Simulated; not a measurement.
Results of a calculation; reference values are marked as such.
Problem. Bh4+, 103 electrons, occupied as [Rn] 5f14 6d3. Code: a radial shooting solver on a logarithmic mesh with Libxc functionals. Model: Dirac Kohn-Sham, PBEsol, spin-unpolarised, spherical densities, finite nucleus; open shells are shared between the two j in proportion to 2j + 1; Fermi nuclear charge, rms radius 5.97 fm (estimated from 0.836 A^(1/3) + 0.57 fm). Some entries of the table are withheld. Estimate them.

orbital,occ.,eigenvalue (Ry),r(max) (bohr)
1s1/2,2,-12438.73,0.005948
2s1/2,2,-2474.360,0.03780
2p1/2,2,-2405.478,0.02539
2p3/2,4,-1789.111,0.03652
3s1/2,2,-656.0418,0.1081
3p1/2,2,-622.8819,0.09877
3p3/2,4,-475.4414,0.1205
3d3/2,4,-423.3563,0.09141
3d5/2,6,-396.7321,0.09685
4s1/2,2,-184.1503,0.2394
4p1/2,2,(1),0.2338
4p3/2,4,(2),0.2740
4d3/2,4,-102.0332,0.2601
4d5/2,6,-95.06212,0.2708
4f5/2,6,-62.20366,0.2229
4f7/2,8,-60.19393,0.2275
5s1/2,2,-47.43841,0.4803
5p1/2,2,-40.52273,(3)
5p3/2,4,-29.16819,(4)
5d3/2,4,-19.07239,0.5883
5d5/2,6,-17.42779,0.6112
6s1/2,2,-10.17520,0.9776
6p1/2,2,-7.87851,1.038
5f5/2,6,(5),0.6805
6p3/2,4,-5.79104,1.239
5f7/2,8,(6),0.6946
6d3/2,1.2,-3.20692,1.525
6d5/2,1.8,-3.03052,1.602

Solution. 
(1) 4p1/2 eigenvalue (Ry): -168.2126
(2) 4p3/2 eigenvalue (Ry): -126.9926
(3) 5p1/2 r(max) (bohr): 0.4866
(4) 5p3/2 r(max) (bohr): 0.5641
(5) 5f5/2 eigenvalue (Ry): -5.85848
(6) 5f7/2 eigenvalue (Ry): -5.55646

Cost: the calculation behind this needed 0.22 s (wall time) on one thread (processor not recorded).
